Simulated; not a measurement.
`FC/C=C/Br` + H₂O → `OC/C=C/Br` + H–F at 298.15 K and 1 bar (formal hydrolysis of a C–F bond).

Isolated molecules relaxed with PBE0-D4/def2-TZVP; ΔE leaves out vibrations. CCSD(T)/CBS adds triple-zeta CCSD(T) − MP2 to the extrapolated MP2 energy (def2 sets, frozen cores). This one scheme is used for every species. Double bonds are as drawn, so ΔE can hold a change between cis and trans. For Br outer-core shells are correlated without core-valence functions, which leaves a few kJ/mol of doubt a bond. Scalar relativity is left out up to krypton. One conformer a species, not always the lowest.

```json
{"species": "`FC/C=C/Br`", "CCSD(T)/CBS energy (Eh)": "-2789.64036", "H − E (kJ/mol)": "184.8", "S (J/(mol·K))": "330.0"}
{"species": "H₂O", "CCSD(T)/CBS energy (Eh)": "-76.37941", "H − E (kJ/mol)": "66.4", "S (J/(mol·K))": "188.7"}
{"species": "`OC/C=C/Br`", "CCSD(T)/CBS energy (Eh)": "-2765.62458", "H − E (kJ/mol)": "218.1", "S (J/(mol·K))": "334.4"}
{"species": "H–F", "CCSD(T)/CBS energy (Eh)": "-100.39570", "H − E (kJ/mol)": "33.5", "S (J/(mol·K))": "173.6"}
```

H − E and S are ideal-gas, rigid-rotor, harmonic terms from PBE0-D4/def2-TZVP, for one conformer and one mirror image of each species. 1 Eh = 2625.50 kJ/mol, R = 8.31446 J/(mol·K).

**Question.** By hand: ΔE, ΔH, ΔS and ΔG.

**Answer.** ΔE = (-2765.62458) + (-100.39570) − (-2789.64036) − (-76.37941) = -0.00051 Eh = -1.3 kJ/mol. Δ(H − E) = 218.1 + 33.5 − 184.8 − 66.4 = 0.4, so ΔH = -0.9 kJ/mol. ΔS = 334.4 + 173.6 − 330.0 − 188.7 = -10.7 J/(mol·K). ΔG = -0.9 − 298.15 × (-10.7)/1000 = 2.3 kJ/mol.

**Question.** By hand: the equilibrium constant, and the temperature at which ΔG would vanish if ΔH and ΔS stayed fixed.

**Answer.** log₁₀ K = −ΔG/(RT ln 10) = -0.4. ΔG = 0 at ΔH/ΔS = 84 K, though so small a ΔH makes that figure unsure.

TΔS isn't small against ΔH here. The sign of ΔG lies within the doubt. A doubt of 5 kJ/mol in ΔE shifts log₁₀ K by 0.9 here. Other conformers and mirror images would add mixing entropy, several J/(mol·K) or more a flexible species. These are equilibria of isolated gas molecules and say nothing of rates. Largest T1 diagnostic: 0.010 (customary marks: 0.02 for closed shells, 0.045 for open ones).

Wall times of runs on species here (2 to 10 atoms): PBE0-D4/def2-TZVP relaxation (4 runs), 0.76 to 56 s each; PBE0-D4/def2-TZVP vibrational analysis (4 runs), 0.8 s to 2.5 min each. They ran on 2 to 4 threads of AMD EPYC 7B13 or Arm Neoverse N1 (where recorded). Some hosts were shared with other jobs. The program was a development build.
